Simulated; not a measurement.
Lv I, 116 electrons, occupied as [Rn] 5f14 6d10 7s1 7p5 (a chosen configuration; the ground configuration is not known).

Calculated with a radial shooting solver on a logarithmic mesh with Libxc functionals: scalar-relativistic Kohn-Sham, r2SCAN, spin-unpolarised, spherical densities, finite nucleus; meta-GGA in the generalised Kohn-Sham scheme; Fermi nuclear charge, rms radius 6.12 fm (estimated from 0.836 A^(1/3) + 0.57 fm).

Energy parts (hartree):
| part | energy |
|---|---|
| total | -51651.4034 |
| kinetic | 70732.4562 |
| electron-nucleus | -139752.1852 |
| Hartree | 18097.9534 |
| exchange-correlation | -729.6278 |

Orbitals (lengths in bohr, moments of r in powers of bohr; r(max) is where P^2 peaks):
| orbital | occ. | eigenvalue (hartree) | <1/r> | r(max) | <r^4> |
|---|---|---|---|---|---|
| 1s | 2 | -7798.458 | 206.4 | 0.004745 | 4.918e-08 |
| 2s | 2 | -1619.120 | 48.70 | 0.03185 | 5.821e-06 |
| 2p | 6 | -1182.586 | 32.97 | 0.03032 | 7.705e-06 |
| 3s | 2 | -438.9513 | 17.14 | 0.09299 | 0.0002094 |
| 3p | 6 | -322.8995 | 12.94 | 0.1029 | 0.0003327 |
| 3d | 10 | -257.6108 | 11.53 | 0.08575 | 0.0002732 |
| 4s | 2 | -128.4301 | 7.450 | 0.2066 | 0.003884 |
| 4p | 6 | -90.89889 | 5.914 | 0.2345 | 0.006641 |
| 4d | 10 | -66.00587 | 5.261 | 0.2377 | 0.008135 |
| 4f | 14 | -43.63856 | 4.880 | 0.2000 | 0.007241 |
| 5s | 2 | -34.88937 | 3.524 | 0.4110 | 0.05525 |
| 5p | 6 | -22.37364 | 2.837 | 0.4752 | 0.1040 |
| 5d | 10 | -13.15315 | 2.434 | 0.5210 | 0.1736 |
| 5f | 14 | -4.77916 | 2.021 | 0.5652 | 0.3609 |
| 6s | 2 | -7.19391 | 1.646 | 0.8019 | 0.8741 |
| 6p | 6 | -3.62811 | 1.261 | 0.9745 | 2.169 |
| 6d | 10 | -1.07079 | 0.9293 | 1.210 | 7.753 |
| 7s | 1 | -0.86337 | 0.6673 | 1.733 | 27.12 |
| 7p | 5 | -0.22637 | 0.4295 | 2.454 | 154.6 |

The highest occupied level is 7p at -6.160 eV. The electron density at the nucleus is 5.914e+07 e/bohr^3 (large components only). Summed over all electrons, <r^2> = 98.94 bohr^2, which gives a Langevin (diamagnetic) susceptibility term of -78.4 x 10^-6 cm^3/mol.

Time and hardware: the calculation behind this took 0.23 s on one thread (processor not recorded).
